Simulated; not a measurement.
The curium ion Cm70+, configuration [Ar] 3d7.5 4d0.5 (fractional occupations, a model configuration).

All-electron calculation, Dirac Kohn-Sham, HCTH/407, spin-unpolarised, spherical densities, point nucleus; open shells are shared between the two j in proportion to 2j + 1. Program: a radial shooting solver on a logarithmic mesh with Libxc functionals.

Energy parts (eV):
| part | energy |
|---|---|
| total | -717759.51 |
| kinetic | 931195.55 |
| electron-nucleus | -1734166.13 |
| Hartree | 94113.77 |
| exchange-correlation | -8902.69 |

Orbitals (lengths in bohr, moments of r in powers of bohr; r(max) is where P^2 peaks; r(90%) holds 90 % of the orbital's charge):
| orbital | occ. | eigenvalue (eV) | <1/r> | r(90%) | <r^4> | r(max) | small-component weight |
|---|---|---|---|---|---|---|---|
| 1s1/2 | 2 | -133738.8 | 133.3 | 0.0238 | 1.549e-07 | 0.007487 | 1.41e-01 |
| 2s1/2 | 2 | -29425.62 | 34.14 | 0.0835 | 0.00002020 | 0.04531 | 3.38e-02 |
| 2p1/2 | 2 | -28617.20 | 33.97 | 0.0721 | 0.00001139 | 0.03193 | 3.39e-02 |
| 2p3/2 | 4 | -23834.30 | 24.05 | 0.0862 | 0.00002299 | 0.04135 | 2.82e-02 |
| 3s1/2 | 2 | -10868.51 | 12.76 | 0.197 | 0.0006389 | 0.1263 | 1.24e-02 |
| 3p1/2 | 2 | -10527.13 | 12.63 | 0.189 | 0.0005293 | 0.1164 | 1.23e-02 |
| 3p3/2 | 4 | -9329.981 | 9.980 | 0.212 | 0.0008482 | 0.1340 | 1.07e-02 |
| 3d3/2 | 3 | -8842.823 | 9.845 | 0.188 | 0.0005057 | 0.1019 | 1.05e-02 |
| 3d5/2 | 4.5 | -8597.981 | 9.336 | 0.194 | 0.0005768 | 0.1065 | 1.01e-02 |
| 4s1/2 | 0 | -5503.218 | 6.303 | 0.370 | 0.008211 | 0.2612 | 5.96e-03 |
| 4p1/2 | 0 | -5354.216 | 6.227 | 0.365 | 0.007705 | 0.2543 | 5.89e-03 |
| 4p3/2 | 0 | -4914.341 | 5.247 | 0.398 | 0.01089 | 0.2808 | 5.33e-03 |
| 4d3/2 | 0.2 | -4707.782 | 5.153 | 0.382 | 0.009053 | 0.2606 | 5.18e-03 |
| 4d5/2 | 0.3 | -4615.145 | 4.960 | 0.390 | 0.009889 | 0.2675 | 5.05e-03 |

The highest occupied level is 4d5/2 at -4615.1 eV. The configuration is held as typed, so some empty levels lie below it. Summed over all electrons, <r^2> = 0.3733 bohr^2, which gives a Langevin (diamagnetic) susceptibility term of -0.296 x 10^-6 cm^3/mol.

The run behind this took 0.14 s of wall time on one thread (processor not recorded).
